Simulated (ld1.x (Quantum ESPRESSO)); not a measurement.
At (Z = 85): RRKJ pseudisation with LDA (PZ), scalar-relativistic reference atom.

- Element: astatine (At)
- Generator: ld1.x (Quantum ESPRESSO) 7.5
- Type: norm-conserving RRKJ (Kleinman–Bylander form)
- Functional: LDA (PZ)
- Relativity: scalar-relativistic
- Frozen core: [Xe] 4f14
- Valence charge: 17
- Reference configuration: 5d10 6s2 6p5
- Partial waves: 6s (bound): rc 1.45 bohr; 6p (bound): rc 2.30 bohr; 5d (bound): rc 1.60 bohr
- Local potential: all-electron potential smoothed inside 1.25 bohr (lloc = -1)
- Core correction: Bessel-smoothed model core, default radius (core density twice the valence density)

All-electron outer shells of the reference configuration (LDA (PZ), scalar-relativistic, ld1.x):

```json
{"shell": "5s", "level (eV)": "-186.73", "outermost node (bohr)": "0.43", "outermost maximum (bohr)": "0.74"}
{"shell": "5p", "level (eV)": "-116.90", "outermost node (bohr)": "0.46", "outermost maximum (bohr)": "0.81"}
{"shell": "5d", "level (eV)": "-39.73", "outermost node (bohr)": "0.49", "outermost maximum (bohr)": "0.97"}
{"shell": "6s", "level (eV)": "-19.66", "outermost node (bohr)": "0.93", "outermost maximum (bohr)": "1.70"}
{"shell": "6p", "level (eV)": "-6.85", "outermost node (bohr)": "1.07", "outermost maximum (bohr)": "2.16"}
```

Question: Does the generator finish with these settings?

Answer: No. ld1.x (Quantum ESPRESSO) 7.5 stopped with "compute_chi: n is too large": the Bessel-function wave could not be built (negative determinant in compute_phi), and the routine for χ then failed on it.

Timing: the run behind this lasted 0.66 s of wall time on one thread (processor not recorded).
